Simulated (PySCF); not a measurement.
CH₃FMg, singlet, geometry from GFN2-xTB (such geometries of metal compounds can be far from the true shape); CASSCF(6,4)/6-31G* (PySCF).

A correct input:

The PySCF input:
```python
from pyscf import gto, scf, mcscf
import numpy

mol = gto.Mole()
mol.atom = '''
    Mg    0.465873    0.322742   -0.190490
    F    -0.947601    0.926816   -0.963226
    C     0.343908   -1.265897    1.143155
    H     0.248589   -2.183606    0.572098
    H    -0.566449   -1.100739    1.710473
    H     1.192337   -1.334516    1.813409
'''
mol.basis = '6-31g*'
mol.charge = 0
mol.spin = 0
mol.verbose = 4
mol.build()

mf = scf.RHF(mol)
mf.kernel()
mc = mcscf.CASSCF(mf, 4, 6)
mc.fix_spin_(ss=0.0)
mc.kernel()
occ = numpy.linalg.eigvalsh(mc.fcisolver.make_rdm1(mc.ci, mc.ncas, mc.nelecas))[::-1]
ss = mc.fcisolver.spin_square(mc.ci, mc.ncas, mc.nelecas)[0]
print('natural occupations', occ.round(4), ' <S^2>', round(ss, 4))
```

It converges to -338.69406 Eh.

Edit:
```diff
 mf.kernel()
-mc = mcscf.CASSCF(mf, 4, 6)
+mc = mcscf.CASSCF(mf, 4, 7)
 mc.fix_spin_(ss=0.0)
```

**Question.** What happens when this is run?

**Answer.** The active electrons leave an odd number for the core. The run stops with an error: `AssertionError`.

Edit:
```diff
 mf.kernel()
-mc = mcscf.CASSCF(mf, 4, 6)
+mc = mcscf.CASSCF(mf, 6, 4)
 mc.fix_spin_(ss=0.0)
```

**Question.** Predict the outcome of the edited job.

**Answer.** The numbers of orbitals and electrons are swapped; PySCF takes orbitals first. The run ends without an error, but with the wrong result: -338.72664 Eh against -338.69406 Eh for the correct input (-20.44 kcal/mol).
